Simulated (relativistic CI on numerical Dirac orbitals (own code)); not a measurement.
**Db XIII: computed level list**

Computed by Dirac-Coulomb-Breit CI, orbitals from a KLI potential per configuration, model QED (radiative potential, 1s self-energy scaled to tabulated hydrogen-like ionisation energies), unscaled Slater integrals (own radial code, finite nucleus).

Configuration list (outside the closed core [Xe] 4f14 5d10): 5f⁷6s²6p⁶, 5f⁹6s²6p⁴, 5f⁸6s²6p⁵, 5f⁹6s6p⁵, 5f⁸6s6p⁶, 5f⁶6s²6p⁶7s, 5f⁸6p⁶7s, 5f⁶6s²6p⁶8s. Levels of other configurations are missing.

| No. | Configuration | Term | J | E (cm⁻¹) | % | Next component (%) |
| --- | --- | --- | --- | --- | --- | --- |
| 1 | 5f⁹(6H°)6p⁴(3P) | ⁸I° | 19/2 | 0.0 | 44 | 39 ⁶K° |
| 2 | 5f⁹(6H°)6p⁴(1D) | ⁶I° | 17/2 | 12035.0 | 36 | 28 ⁸H° |
| 3 | 5f⁹(4F°)6p⁴(3P) | ⁶G° | 13/2 | 12971.5 | 36 | 25 ⁴H° |
| 4 | 5f⁹(6H°)6p⁴(3P) | ⁶H° | 15/2 | 13004.9 | 45 | 20 ⁴I° |
| 5 | 5f⁹(4G°)6p⁴(3P) | ⁶H° | 15/2 | 16471.9 | 35 | 28 ⁸G° |
| 6 | 5f⁹(4F°)6p⁴(1D) | ⁴G° | 11/2 | 22205.2 | 26 | 24 ⁶F° |
| 7 | 5f⁹(4G°)6p⁴(3P) | ⁶G° | 13/2 | 23226.1 | 30 | 24 ⁴H° |
| 8 | 5f⁹(4F°)6p⁴(3P) | ⁴D° | 7/2 | 23268.6 | 25 | 18 ⁴F° |
| 9 | 5f⁹(6F°)6p⁴(1D) | ⁶G° | 13/2 | 25718.9 | 27 | 19 ⁴H° |
| 10 | 5f⁹(4F°)6p⁴(3P) | ⁴F° | 9/2 | 26799.8 | 27 | 15 ⁶F° |
| 11 | 5f⁹(6H°)6p⁴(3P) | ⁸I° | 17/2 | 27095.2 | 34 | 25 ⁶K° |
| 12 | 5f⁹(6F°)6p⁴(3P) | ⁸G° | 15/2 | 28836.1 | 20 | 20 ⁶H° |
| 13 | 5f⁹6s²6p⁴ | ⁴G° | 11/2 | 29832.0 | 21 | 16 ⁶G° |
| 14 | 5f⁹(2P°)6p⁴(3P) | ⁴P° | 5/2 | 30946.5 | 16 | 15 ²D° |
| 15 | 5f⁹(2D°)6p⁴(3P) | ⁴P° | 1/2 | 31219.8 | 29 | 19 ²P° |
| 16 | 5f⁹(4G°)6p⁴(1D) | ⁴F° | 9/2 | 32041.5 | 17 | 14 ⁶F° |
| 17 | 5f⁹6s²6p⁴ | ⁴G° | 11/2 | 32307.2 | 24 | 20 ⁶F° |
| 18 | 5f⁹(6H°)6p⁴(1D) | ⁶H° | 13/2 | 34480.7 | 29 | 24 ⁸H° |
| 19 | 5f⁹(2P°)6p⁴(3P) | ⁴D° | 7/2 | 37146.2 | 17 | 13 ⁴F° |
| 20 | 5f⁹(4F°)6p⁴(3P) | ⁶G° | 11/2 | 37848.8 | 21 | 15 ⁸G° |
| 21 | 5f⁹(4F°)6p⁴(3P) | ⁴D° | 5/2 | 38357.5 | 16 | 12 ⁴F° |
| 22 | 5f⁹(6F°)6p⁴(1D) | ⁶F° | 9/2 | 38581.8 | 17 | 15 ⁸F° |
| 23 | 5f⁹(2K°)6p⁴(3P) | ⁴L° | 19/2 | 38842.9 | 24 | 16 ⁸I° |
| 24 | 5f⁹(4D°)6p⁴(3P) | ⁶P° | 3/2 | 39070.1 | 17 | 13 ⁴D° |
| 25 | 5f⁹(4F°)6p⁴(3P) | ⁶D° | 7/2 | 39657.5 | 18 | 18 ⁸D° |
| 26 | 5f⁹(6H°)6p⁴(3P) | ⁶H° | 11/2 | 40254.1 | 20 | 16 ⁶G° |
| 27 | 5f⁹6s²6p⁴ | ⁴I° | 15/2 | 40524.2 | 25 | 22 ⁶H° |
| 28 | 5f⁹6s²6p⁴ | ⁶H° | 13/2 | 42088.6 | 20 | 17 ⁶I° |
| 29 | 5f⁹6s²6p⁴ | ⁴D° | 5/2 | 42931.4 | 12 | 11 ⁴F° |
| 30 | 5f⁹(4G°)6p⁴(3P) | ⁶G° | 7/2 | 42987.7 | 16 | 14 ⁸G° |
| 31 | 5f⁹(4G°)6p⁴(3P) | ⁶G° | 9/2 | 43441.8 | 14 | 12 ⁴F° |
| 32 | 5f⁹(4G°)6p⁴(3P) | ⁶F° | 3/2 | 44188.0 | 22 | 15 ⁸G° |
| 33 | 5f⁹(4G°)6p⁴(3P) | ⁶F° | 5/2 | 44993.6 | 18 | 16 ⁸G° |
| 34 | 5f⁹(6F°)6p⁴(3P) | ⁶G° | 11/2 | 45045.8 | 16 | 13 ⁴H° |
| 35 | 5f⁹(6H°)6p⁴(3P) | ⁶I° | 17/2 | 45845.8 | 20 | 13 ⁴L° |
| 36 | 5f⁹(4I°)6p⁴(1S) | ⁴I° | 15/2 | 46070.5 | 24 | 19 ⁶H° |
| 37 | 5f⁹(4P°)6p⁴(3P) | ⁶D° | 9/2 | 46393.3 | 20 | 19 ⁴F° |
| 38 | 5f⁹(4G°)6p⁴(3P) | ⁶F° | 1/2 | 46935.0 | 37 | 29 ⁸G° |
| 39 | 5f⁹(4K°)6p⁴(3P) | ⁶L° | 21/2 | 47000.9 | 33 | 30 ⁴M° |
| 40 | 5f⁹(6F°)6p⁴(3P) | ⁴D° | 7/2 | 47010.8 | 15 | 12 ⁶D° |
| 41 | 5f⁹(6H°)6p⁴(3P) | ⁶H° | 15/2 | 47834.0 | 24 | 14 ⁶I° |
| 42 | 5f⁹(6F°)6p⁴(3P) | ⁶D° | 3/2 | 48414.9 | 16 | 14 ⁴F° |
| 43 | 5f⁹(4M°)6p⁴(3P) | ⁶N° | 25/2 | 48542.6 | 53 | 38 ⁴O° |
| 44 | 5f⁹(4G°)6p⁴(3P) | ⁴H° | 13/2 | 48720.4 | 16 | 15 ⁶G° |
| 45 | 5f⁹(4F°)6p⁴(1S) | ⁴F° | 9/2 | 48842.7 | 22 | 17 ⁶F° |

Energies count from the lowest computed level; ° marks odd parity. Percentages are summed over parent terms; the parents shown are those of the largest component, closed shells are left out there.

The mean weight of the leading LS term, summed over parents, in these 45 levels is 24 %, and that of the leading jj configuration (from the same eigenvectors) 63 %, so jj coupling describes them better and the LS labels are nominal.

At this charge energies of transitions that change n are usually good to better than 1 %, and those within a shell (Δn = 0) to a few per cent. Terms inside the open d or f shell come out 10 to 20 % too wide with unscaled integrals. Levels and lines within the n = 5 or 6 shells can be off by up to 10 % or somewhat more, and those that change n by about 2 %, since core polarisation is missing. The computed lowest level isn't the tabulated ground level, which NIST ASD gives as 5f7 8S°7/2.

LS names give the leading component of a level, which can be under half, so a name can repeat, a term be missing and a line seem to break the LS rules.

Time and hardware: the run behind this took 11 s (wall time) on one thread (processor not recorded).
